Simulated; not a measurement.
Start from `C[C](=O)[GaH][SiH3]` and change one atom or group to get `BBC(C)=O`.

PBE0-D4/def2-TZVP geometries, multiplicity 1. Each molecule was computed in one conformer, which needn't be the lowest.

Scalar relativity is left out up to krypton.

```
                                                                                  property  `C[C](=O)[GaH][SiH3]`
                                                         HOMO energy (PBE/def2-TZVPP) / eV                  -5.37
                                                     HOMO–LUMO gap (B3LYP/def2-TZVPP) / eV                   4.48
                                            zero-point energy (PBE0-D4/def2-TZVP) / kJ/mol                  201.1
ideal-gas entropy at 298 K and 1 bar (rigid rotor, harmonic PBE0-D4/def2-TZVP) / J/(mol·K)                    408
                                                         LUMO energy (PBE/def2-TZVPP) / eV                  -2.41
                                                        LUMO energy (PBE0/def2-TZVPP) / eV                  -1.67
```

(1) What does the change do to each property? (An estimate is asked.)

## Answers

(1) Computed: 
```json
{"property": "HOMO energy (PBE/def2-TZVPP) / eV", "`BBC(C)=O`": "-5.88", "shift": "-0.51"}
{"property": "HOMO–LUMO gap (B3LYP/def2-TZVPP) / eV", "`BBC(C)=O`": "4.83", "shift": "0.35"}
{"property": "zero-point energy (PBE0-D4/def2-TZVP) / kJ/mol", "`BBC(C)=O`": "204.3", "shift": "3.2"}
{"property": "ideal-gas entropy at 298 K and 1 bar (rigid rotor, harmonic PBE0-D4/def2-TZVP) / J/(mol·K)", "`BBC(C)=O`": "338", "shift": "-70"}
{"property": "LUMO energy (PBE/def2-TZVPP) / eV", "`BBC(C)=O`": "-2.86", "shift": "-0.45"}
{"property": "LUMO energy (PBE0/def2-TZVPP) / eV", "`BBC(C)=O`": "-1.94", "shift": "-0.27"}
```

With PBE0 the HOMO falls by 0.63 eV and the LUMO falls by 0.27 eV, so the gap widens by about 0.36 eV. PBE moves the HOMO by -0.51 eV and ωB97M-V by -0.76 eV. The zero-point energy changes by 3.2 kJ/mol with -3 modes. Modes under 60 cm⁻¹, often nearly free rotors, make the harmonic entropy too high.

Positive LUMOs are unbound, so they and the gaps depend on the basis.

B3LYP here is the variant with VWN-RPA as its local correlation; programs differ in this.

Wall-clock times of runs on species here (11 to 12 atoms): PBE0-D4/def2-TZVPP single point (2 runs), 3.9 to 4.4 s each; B97M-V/def2-TZVPP single point (2 runs), 13 to 14 s each; wB97M-V/def2-TZVPP single point (2 runs), 16 to 17 s each; PBE0-D4/def2-TZVP relaxation (2 runs), 57 s to 2.1 min each; PBE0-D4/def2-TZVP vibrational analysis (2 runs), 3.7 to 4 min each. They ran on 2 to 4 threads of Arm Neoverse V1 or Arm Neoverse V2. The hosts were shared, so the times are rough. The program was a development build.
